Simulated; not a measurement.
Single points on InCl2(nPr) (C3H7Cl2In).

```yaml
crystal:
  periodic: [false, false, false]
  atoms:
    - {symbol: In, position_ang: [1.182563, 1.996324, 0.786419]}
    - {symbol: Cl, position_ang: [3.532627, 2.183709, 0.791028]}
    - {symbol: Cl, position_ang: [0.165724, 4.122413, 0.722619]}
    - {symbol: C, position_ang: [0.100853, 0.124188, 0.758876]}
    - {symbol: C, position_ang: [-0.223718, -0.348152, -0.659928]}
    - {symbol: C, position_ang: [-0.990772, -1.670113, -0.655309]}
    - {symbol: H, position_ang: [-0.814497, 0.288266, 1.351450]}
    - {symbol: H, position_ang: [0.729779, -0.604552, 1.296497]}
    - {symbol: H, position_ang: [0.706464, -0.469055, -1.243588]}
    - {symbol: H, position_ang: [-0.819386, 0.416769, -1.189567]}
    - {symbol: H, position_ang: [-1.945261, -1.572427, -0.112972]}
    - {symbol: H, position_ang: [-1.217808, -2.001759, -1.680764]}
    - {symbol: H, position_ang: [-0.406568, -2.465610, -0.164780]}
basis:
  gaussian: {orbitals: def2-SVP, initial_orbitals: start.molden}
hamiltonian: {xc: {name: LC-wPBE, parameters: {omega: 0.2/bohr}}}
scf: {omitted_lower_state_checks: [starts]}
output: {orbitals: {seedname: orbitals}}
```

The file start.molden holds the orbitals of an earlier run on this structure, at another level or in another basis.

```sh
$ dft run in.yaml --threads 2 --pin off --events-out ev --progress --plain --max-ram 32768MiB --backend cpu
```

Shortened log:

```
Functional definition: LC-wPBE
1586 factors; their error is unknown
257 factors; integrals over basis functions are off by at most 2.5e-6 eV
mean field evaluation 1: about -33425.9415 eV, gradient 2.4e1 eV
mean field evaluation 2: about -33426.2342 eV, gradient 4.0e-1 eV
mean field evaluation 4: about -33426.1846 eV, gradient 2.8e-1 eV
mean field evaluation 8: about -33426.1848 eV, gradient 8.8e-6 eV
mean field -33426.18476843 eV, -1228.3896331579 hartree, gradient 8.8e-6 eV, S^2 0.000000; 0 other end points of the search recorded, 0 dependent functions left out
reference -33426.18476846 eV, -1228.3896331592 hartree; 40, 40 occupied and 99, 99 virtual orbitals, 1586 factors
Total energy: -33426.18476846 eV, -1228.3896331592 hartree
Checks for a lower state left out: starts
```

Hardware: 2 threads of AMD EPYC 7R13 on a shared host. Wall time 2.7 s.

First input, but with `correlation: {method: ccsd_t}` and without the key `hamiltonian` (abridged; 8.5 s, on the card):

```
Functional definition: HF
mean field -33350.94977643 eV, -1225.6247981980 hartree, gradient 2.9e-6 eV, S^2 0.000000
17 core orbitals not correlated: weight in the atoms' cores, before any rotation towards them, 1.000 or more for the frozen orbitals, at most 0.000 for the correlated occupied ones
second order -21.14468598 eV of doubles, -0.00000000 eV of singles
cycle   1  -22.41128918 eV  change    -1.3e0 eV  update   9.7e-2
cycle   2  -22.94003546 eV  change   -5.3e-1 eV  update   2.9e-2
cycle   3  -23.03524275 eV  change   -9.5e-2 eV  update   1.4e-2
cycle   4  -23.03418427 eV  change    1.1e-3 eV  update   3.5e-3
cycle   5  -23.03288031 eV  change    1.3e-3 eV  update   1.3e-3
cycle   6  -23.03262976 eV  change    2.5e-4 eV  update   3.7e-4
cycle   7  -23.03253159 eV  change    9.8e-5 eV  update   1.2e-4
cycle   8  -23.03254039 eV  change   -8.8e-6 eV  update   4.5e-5
perturbative correction -0.64902770 eV, -0.0238513282 hartree
Total energy: -33374.63134452 eV, -1226.4950797734 hartree
Checks for a lower state left out: starts
```

The first input with `hamiltonian: {xc: {name: LC-wPBE, parameters: {omega: 0.15/bohr}}}` (abridged; 2.6 s):

```
Functional definition: LC-wPBE
mean field -33425.39262130 eV, -1228.3605222879 hartree, gradient 9.1e-6 eV, S^2 0.000000
Total energy: -33425.39262137 eV, -1228.3605222904 hartree
Checks for a lower state left out: starts
```

First input, but with `gaussian: {orbitals: def2-TZVP, initial_orbitals: start.molden}`, `hamiltonian: {xc: pbe, dispersion: d4}` (abridged; 3.9 s):

```
Functional definition: PBE
mean field -33434.69331049 eV, -1228.7023163115 hartree, gradient 1.1e-5 eV, S^2 0.000000
Total energy: -33434.99734310 eV, -1228.7134893039 hartree
Checks for a lower state left out: starts
```

First input, but with `hamiltonian: {xc: {name: LC-wPBE, parameters: {omega: 0.3/bohr}}}` (abridged; 2.9 s):

```
Functional definition: LC-wPBE
mean field -33427.78756011 eV, -1228.4485346657 hartree, gradient 8.2e-6 eV, S^2 0.000000
Total energy: -33427.78756012 eV, -1228.4485346663 hartree
Checks for a lower state left out: starts
```

As the first input, with `gaussian: {orbitals: def2-TZVP, initial_orbitals: start.molden}`, `hamiltonian: {xc: pbe0, dispersion: d4}`, `output: {forces: true, orbitals: {seedname: orbitals}}` (abridged; 12 s):

```
Functional definition: PBE0
mean field -33437.30693725 eV, -1228.7983653231 hartree, gradient 1.3e-5 eV, S^2 0.000000
Total energy: -33437.56918203 eV, -1228.8080026410 hartree
Atom 0 force     0.099845     0.169100    -0.023068 eV/Å
Atom 1 force    -0.384559    -0.028282     0.002781 eV/Å
Atom 2 force     0.167120    -0.346009     0.012852 eV/Å
Atom 3 force    -0.006757    -0.022424     0.181242 eV/Å
Atom 4 force     0.036382     0.075040    -0.152123 eV/Å
Atom 5 force    -0.059584    -0.104499     0.013966 eV/Å
Atom 6 force     0.267258    -0.054264    -0.194910 eV/Å
Atom 7 force    -0.189768     0.211877    -0.178394 eV/Å
Atom 8 force    -0.263207     0.020033     0.178183 eV/Å
Atom 9 force     0.158121    -0.223129     0.164287 eV/Å
Atom 10 force     0.262003    -0.015706    -0.144431 eV/Å
Atom 11 force     0.063622     0.094746     0.270614 eV/Å
Atom 12 force    -0.150476     0.223516    -0.130998 eV/Å
Dipole moment:    -0.468162    -0.807465    -0.042249 e Å
Checks for a lower state left out: starts
```

As the first input, with `gaussian: {orbitals: def2-TZVP, initial_orbitals: start.molden}`, `hamiltonian: {xc: pbe}`, `correlation: {method: rpa}` and without the key `output` (abridged; 11 s):

```
Functional definition: PBE
mean field -33434.69321754 eV, -1228.7023128954 hartree, gradient 2.5e-6 eV, S^2 0.000000
17 core orbitals not correlated: weight in the atoms' cores, before any rotation towards them, 1.000 or more for the frozen orbitals, at most 0.000 for the correlated occupied ones
Total energy: -33411.45978626 eV, -1227.8485000442 hartree
Checks for a lower state left out: starts
```

Geometry: r2SCAN-D4/def2-SVP.

In the def2 sets In takes a core potential; there is no spin–orbit coupling. Correlated methods freeze 17 core orbitals; core or outer-core shells of In are correlated, in sets that lack core-valence functions.
